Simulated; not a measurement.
Bk IX, 89 electrons, occupied as [Rn] 5f3 (not the ground configuration). Method: scalar-relativistic Kohn-Sham, PBEsol, spin-polarised, spherical densities, finite nucleus; open shells are filled with parallel spins first (spin-orbit coupling, left out, can overturn this in heavy ions); Fermi nuclear charge, rms radius 5.82 fm (estimated from 0.836 A^(1/3) + 0.57 fm); computed with a radial shooting solver on a logarithmic mesh with Libxc functionals.

Radial electron density D(r) = 4 pi r^2 rho(r):

```
   r/bohr * D(r) (the largest magnitude, 194, reaches the edge; | marks zero)
 0.001637 |              *
  0.00189 |                *
 0.002183 |                   *
 0.002501 |                      *
 0.002888 |                         *
 0.003336 |                            *
 0.003852 |                               *
 0.004449 |                                  *
 0.005138 |                                    *
 0.005934 |                                      *
 0.006853 |                                       *
 0.007914 |                                       *
  0.00914 |                                       *
  0.01056 |                                      *
  0.01219 |                                    *
  0.01408 |                                   *
  0.01626 |                                  *
  0.01878 |                                   *
  0.02169 |                                      *
  0.02504 |                                           *
  0.02892 |                                                *
   0.0334 |                                                    *
  0.03858 |                                                      *
  0.04455 |                                                     *
  0.05104 |                                                 *
  0.05895 |                                             *
  0.06808 |                                           *
  0.07862 |                                            *
   0.0908 |                                                 *
   0.1049 |                                                    *
   0.1211 |                                                   *
   0.1399 |                                             *
   0.1615 |                                     *
   0.1865 |                                 *
   0.2154 |                                  *
   0.2488 |                                      *
   0.2873 |                                      *
   0.3318 |                                *
   0.3832 |                       *
   0.4426 |                *
   0.5111 |             *
   0.5903 |            *
   0.6817 |           *
   0.7873 |         *
   0.9093 |      *
    1.042 |    *
    1.203 |   *
    1.389 |  *
    1.605 | *
    1.853 |*
     2.14 *
    2.472 *
    2.854 *
    3.297 *
    3.807 *
```

D(r) has 4 maxima, at r = 0.00766, 0.0392, 0.110, 0.267 bohr, and minima at 0.0159, 0.0692, 0.193 bohr, inside which lie 1.83, 10.77, 30.16 electrons.

Timing: the run behind this took 0.33 s (wall time) on one thread (processor not recorded).
